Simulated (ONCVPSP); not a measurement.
**Building the ONCV potential for iron (Fe) (PBE, fully relativistic).**

| Property | Result |
| --- | --- |
| Element | iron |
| Generator | ONCVPSP 4.0.1 |
| Type | optimised norm-conserving Vanderbilt (ONCV) |
| Functional | PBE |
| Relativity | fully relativistic |
| Frozen core | [Ne] 3s2 |
| Valence charge | 14 |
| Reference configuration | 3p6 3d6 4s2 |
| Partial waves | 4s: rc 1.75 bohr, ncon 4, nbas 7, qcut 3.4 1/bohr, 2 projectors, debl 2.7 Ha; 3p: rc 0.90 bohr, ncon 5, nbas 9, qcut 10.3 1/bohr, 2 projectors, debl 2.6 Ha; 3d: rc 0.85 bohr, ncon 4, nbas 7, qcut 11.2 1/bohr, 2 projectors, debl 1.8 Ha |
| Local potential | polynomial inside 0.80 bohr (lpopt 5, dvloc0 0 Ha) |
| Core correction | Teter function, fcfact 4, rcfact 1.75 |

Open shells are filled in proportion to 2j + 1.

All-electron outer shells of the reference configuration (PBE, scalar-relativistic, ld1.x):

```csv
shell,level (eV),outermost node (bohr),outermost maximum (bohr)
3s,-94.02,0.33,0.70
3p,-60.04,0.30,0.72
3d,-7.50,–,0.71
4s,-5.29,1.00,2.41
```

Does the generator finish with these settings?

No. ONCVPSP 4.0.1 stopped with "optimize: ERROR ps0norm > uunorm, code will stop": the continuity conditions at rc already need more norm inside rc than the all-electron wave has, so norm conservation cannot be met. It happened in the s channel.

The ONCVPSP run behind this lasted 0.32 s of wall time on one thread (processor not recorded).
